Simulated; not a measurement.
Bk7+, configuration [Rn] 5f4. All-electron calculation, Dirac Kohn-Sham, relativistic LDA (MacDonald-Vosko exchange, VWN5 correlation), spin-unpolarised, spherical densities, finite nucleus; open shells fill j = l - 1/2 first; Fermi nuclear charge, rms radius 5.82 fm (estimated from 0.836 A^(1/3) + 0.57 fm). Program: a radial shooting solver on a logarithmic mesh with Libxc functionals.

Radial electron density D(r) = 4 pi r^2 rho(r):

```
   r/bohr * D(r) (the largest magnitude, 190, reaches the edge; | marks zero)
  0.00092 |       *
 0.001227 |          *
  0.00165 |               *
   0.0022 |                    *
 0.002935 |                           *
 0.003914 |                                  *
 0.005221 |                                        *
 0.006963 |                                           *
 0.009362 |                                           *
  0.01249 |                                        *
  0.01665 |                                      *
  0.02221 |                                         *
  0.02963 |                                                 *
  0.03951 |                                                      *
  0.05312 |                                                *
  0.07085 |                                            *
   0.0945 |                                                   *
    0.126 |                                                  *
   0.1681 |                                    *
   0.2242 |                                    *
   0.2991 |                                     *
   0.4021 |                     *
   0.5363 |             *
   0.7153 |           *
    0.954 |      *
    1.272 |   *
    1.697 | *
    2.282 *
    3.043 *
    4.059 *
```

D(r) has 4 maxima, at r = 0.00804, 0.0392, 0.109, 0.267 bohr, and minima at 0.0168, 0.0686, 0.193 bohr, inside which lie 2.10, 10.82, 30.22 electrons.

The run behind this needed 0.17 s of wall time on one thread (processor not recorded).
